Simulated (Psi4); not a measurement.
Extrapolating along a basis family

System: hydrogen peroxide (H₂O₂), singlet, at a GFN2-xTB geometry held in the planar trans form (C2h), which is a saddle point: the free molecule is twisted about its O–O bond. Level: SVWN/cc-pVDZ run with Psi4. Sums are taken with unrounded values, so a last digit can differ.

Psi4 was given this input:
```
memory 2 GB

molecule {
0 1
  O    -0.02311961    0.70996455   -0.01256427
  O     0.02311961   -0.70996455    0.01256427
  H     0.91389752    0.94248526   -0.03262698
  H    -0.91389752   -0.94248526    0.03262698
}

set basis cc-pvdz

energy('svwn')
print_variables()
```

The same job in three bases:

```json
[
 {"basis": "cc-pVDZ", "X": "2", "SCF energy (Eh)": "-150.815093"},
 {"basis": "cc-pVTZ", "X": "3", "SCF energy (Eh)": "-150.883722"},
 {"basis": "cc-pVQZ", "X": "4", "SCF energy (Eh)": "-150.898770"}
]
```

Estimate the basis-set limit.

For E(X) = E∞ + A exp(-bX) three points give E∞ = E3 - (E3 - E2)²/(E1 + E3 - 2 E2) = -150.898770 - (-0.015047)²/(0.053582) = -150.90300 Eh, so the largest basis still lies 4.2 mEh above this estimate. The second step gains 0.22 of the first. The exponential form is used since the steps shrink steadily here. These limits are estimates from the fitted forms, not computed values.
